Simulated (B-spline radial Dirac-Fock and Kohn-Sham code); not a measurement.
# Cf³⁷⁺: scattering cross sections and density moments

System: Cf³⁷⁺, configuration [Kr] 4d10 4f14 5s1.

Input of the calculation (task.json; shells as n, l, electrons):

```json
{"items": [{
  "Z": 98,
  "q": 37,
  "cfg": [[1, 0, 2], [2, 0, 2], [2, 1, 6], [3, 0, 2], [3, 1, 6], [3, 2, 10], [4, 0, 2], [4, 1, 6], [4, 2, 10], [4, 3, 14], [5, 0, 1]],
  "A": 251,
  "rrms": 5.8435,
  "do": ["scatter"],
  "s": [0.0, 0.1, 0.12, 0.15, 0.18, 0.22, 0.27, 0.33, 0.4, 0.48, 0.59, 0.72, 0.88, 1.07, 1.31, 1.6, 1.95, 2.38, 2.9, 3.54, 4.32, 5.27, 6.43],
  "pz": [0, 0.1, 0.2, 0.3, 0.4, 0.5, 0.6, 0.8, 1.0, 1.2, 1.4, 1.6, 1.8, 2.0, 2.5, 3.0, 4.0, 5.0, 7.0, 10.0, 15.0, 20.0, 30.0, 40.0, 60.0, 100.0],
  "hv_scatter": [1000, 2000, 8047.8, 10000, 30000, 50000, 200000, 1000000]
}]}
```

Launch: `python xray_run.py task.json out`

Level of theory: Dirac-Fock orbitals of the configuration average with a finite nucleus; a radial atomic solver.

- Sum of ⟨r⟩: 13.13 bohr
- Sum of ⟨r²⟩: 4.158 bohr²
- Sum of ⟨1/r⟩: 838.22 per bohr
- Langevin diamagnetic susceptibility: -3.29 × 10⁻⁶ cm³/mol
- Lamb shielding (α²/3)Σ⟨1/r⟩: 14880 ppm

Coherent scattering is the Thomson cross section weighted by f₀², without anomalous dispersion; incoherent scattering is Klein-Nishina weighted by S. The Lamb formula is the non-relativistic shielding expression. Electron correlation is left out. A dash stands where the photon energy is too low for the impulse approximation behind that column.

```csv
hν (keV),coherent (b),incoherent (b),incoherent per electron (b)
1,2467,–,–
2,2443,–,–
8.0478,2036,2.631,0.0431
10,1854,3.690,0.0605
30,646.3,12.93,0.212
50,324.6,18.01,0.295
200,33.54,21.41,0.351
1000,1.700,12.62,0.207
```

Incoherent scattering overtakes coherent scattering between 200 and 1000 keV.
